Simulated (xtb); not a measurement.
HfI3 (SMILES [I][Hf+]([I])[I]), charge +1, singlet, geometry from GFN2-xTB (such geometries of metal compounds can be far from the true shape) (the multiplicity is a formal guess); xtb with GFN2-xTB.

A correct input:

Here is a job for xtb.
```
$ xtb mol.xyz --gfn 2 --chrg 1 --uhf 0 --json

# file mol.xyz
4

Hf    -0.00000000    -0.00000000    -0.00000000
I     -2.16243016    -1.66272737    -0.26309467
I     -0.03360091     2.48482244    -1.15521156
I      2.19603107    -0.82209507     1.41830623
```

It converges to -12.65748 Eh.

Edit:
```diff
-$ xtb mol.xyz --gfn 2 --chrg 1 --uhf 0 --json
+$ xtb mol.xyz --gfn 3 --chrg 1 --uhf 0 --json
```

Q: What happens when this is run?

A: --gfn 3 names no method. The program accepts it and gives the same energy as the correct input, -12.65748 Eh, so here the slip does no harm.

Edit:
```diff
-$ xtb mol.xyz --gfn 2 --chrg 1 --uhf 0 --json
+$ xtb mol.xyz --gfn 2 --chrg 1 --uhf 1 --json
```

Q: What does the program do after this edit?

A: --uhf was given the multiplicity, not the number of unpaired electrons. The program accepts it and gives the same energy as the correct input, -12.65748 Eh, so here the slip does no harm.

Edit:
```diff
 # file mol.xyz
-4
+5
```

Q: What does the program do after this edit?

A: The first line of the XYZ file counts one atom too many. The program stops before any SCF cycle: `-1- Error: Atom number missmatch in xyz file`.

Edit:
```diff
-I      2.19603107    -0.82209507     1.41830623
+I     0.32940466   -0.12331426    0.21274593
```

Q: What does the program do after this edit?

A: Atom 4 was placed far too close to atom 1. The run ends without an error, but with the wrong result: 1718.27647 Eh against -12.65748 Eh for the correct input (1730.93 Eh). Signs: gap 1.88 eV in place of 3.21 eV; gradient norm 6166.469 Eh/bohr in place of 0.000 Eh/bohr.
